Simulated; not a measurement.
Isolated molecules relaxed with PBE0-D4/def2-TZVP; ΔE leaves out vibrations. CCSD(T)/CBS adds triple-zeta CCSD(T) − MP2 to the extrapolated MP2 energy (def2 sets, frozen cores). This one scheme is used for every species. DFT in def2-TZVPP. B3LYP here is the variant with VWN-RPA as its local correlation; programs differ in this. For Br outer-core shells are correlated without core-valence functions, which leaves a few kJ/mol of doubt a bond. Scalar relativity is left out up to krypton. Each species was taken in one conformer, which may not be the lowest.

Reaction (ligand exchange at the Si–O bond): `BO[SiH](C)Br` + HCl → `C[SiH](Cl)Br` + `BO`

| level | ΔE (kJ/mol) | difference from CCSD(T)/CBS |
| --- | --- | --- |
| PBE-D4 | -14.9 | -10.9 |
| r2SCAN-D4 | -7.8 | -3.8 |
| PBE0-D4 | -12.0 | -8.0 |
| B3LYP-D4 | -2.8 | 1.2 |
| MP2/def2-TZVPP | -5.5 | -1.5 |
| CCSD/def2-TZVPP | 0.4 | 4.4 |
| HF/def2-QZVPP | 5.5 | 9.5 |
| MP2/def2-QZVPP | -6.6 | -2.6 |
| SCS-MP2/def2-QZVPP | -3.4 | 0.6 |
| HF/CBS(def2) | 5.7 | 9.7 |
| CCSD(T)/CBS | -4.0 | 0 |

Largest T1 diagnostic among the species: 0.014.

From PBE to PBE0 (25 % exact exchange), in def2-TZVPP and without D4, ΔE moves by +3.1 kJ/mol. In def2-TZVPP, CCSD(T) changes the Hartree–Fock value by −5.3 kJ/mol (the triples alone add −1.7 kJ/mol) and MP2 changes it by −9.6 kJ/mol.

CCSD(T)/CBS has its own doubt, a few kJ/mol and more with outer-core shells, so smaller differences from it don't rank the levels.

Wall times of runs on species here (2 to 11 atoms): PBE-D4/def2-TZVPP single point (4 runs), 0.25 to 2.3 s each; B3LYP-D4/def2-TZVPP single point (4 runs), 0.25 to 4.7 s each; PBE0-D4/def2-TZVP vibrational analysis (3 runs), 1.5 to 94 s each; CCSD(T)/def2-TZVPP single point (4 runs), 0.25 s to 3 min each. They ran on 2 to 4 threads of Intel Xeon Platinum 8488C (where recorded). Some hosts were shared, and the program was a development build.
